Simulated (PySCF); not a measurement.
# Core levels of Ag(OPMe3)(CF3), C4H9AgF3OP

Cartesian coordinates in Å; atom numbers follow the order of the lines, from 1:
```xyz
19

Ag    0.1463   -1.1216   -1.9543
O     0.1149   -1.3637    0.1704
P    -0.0136   -0.1397    1.0731
C     1.3685    1.0072    0.8858
C    -0.0603   -0.6463    2.8025
C    -1.5203    0.8016    0.7514
H     1.2768    1.8692    1.5625
H     1.3942    1.3564   -0.1575
H     2.3045    0.4687    1.0945
H     0.8572   -1.2062    3.0329
H    -0.1454    0.2186    3.4758
H    -0.9218   -1.3138    2.9494
H    -1.5027    1.1431   -0.2946
H    -2.3859    0.1362    0.8821
H    -1.6131    1.6686    1.4218
C     0.1571   -0.7903   -3.9987
F    -0.9422   -1.2634   -4.6382
F     1.2076   -1.3588   -4.6395
F     0.2152    0.5275   -4.3346
```

Calculated values (PySCF 2.14.0): core levels, PBE0/pcSseg-1 (x2c-TZVPall-2c with s functions decontracted on Ag, pcSseg-1 with s functions decontracted on P), isolated molecule, finite nuclei, structure from PBE0-D3(BJ)/def2-SVP.

Spinor energies are not binding energies: they lack relaxation and carry the functional's self-interaction error, while the splittings of deep shells compare well with spectra.

Problem. List the spinor energies −ε of Ag1 between 25 eV and 9 keV with their spin–orbit splittings (spin–orbit X2C-1e with SNSO screening).

Solution. 
```json
{"shell": "2s", "−ε (eV)": "3758.0", "splitting (eV)": ""}
{"shell": "2p1/2", "−ε (eV)": "3489.4", "splitting (eV)": "175.00"}
{"shell": "2p3/2", "−ε (eV)": "3314.4", "splitting (eV)": ""}
{"shell": "3s", "−ε (eV)": "698.3", "splitting (eV)": ""}
{"shell": "3p1/2", "−ε (eV)": "591.3", "splitting (eV)": "31.26"}
{"shell": "3p3/2", "−ε (eV)": "560.0", "splitting (eV)": ""}
{"shell": "3d3/2", "−ε (eV)": "370.9", "splitting (eV)": "6.17"}
{"shell": "3d5/2", "−ε (eV)": "364.7", "splitting (eV)": ""}
{"shell": "4s", "−ε (eV)": "100.35", "splitting (eV)": ""}
{"shell": "4p1/2", "−ε (eV)": "66.16", "splitting (eV)": "5.19"}
{"shell": "4p3/2", "−ε (eV)": "60.97", "splitting (eV)": ""}
```

The PySCF run behind this (19 atoms in its input) took 19 min of wall time on one thread of Arm Neoverse N1, with a peak memory of 2.2 GiB. The host was shared with other jobs, which can slow a run.
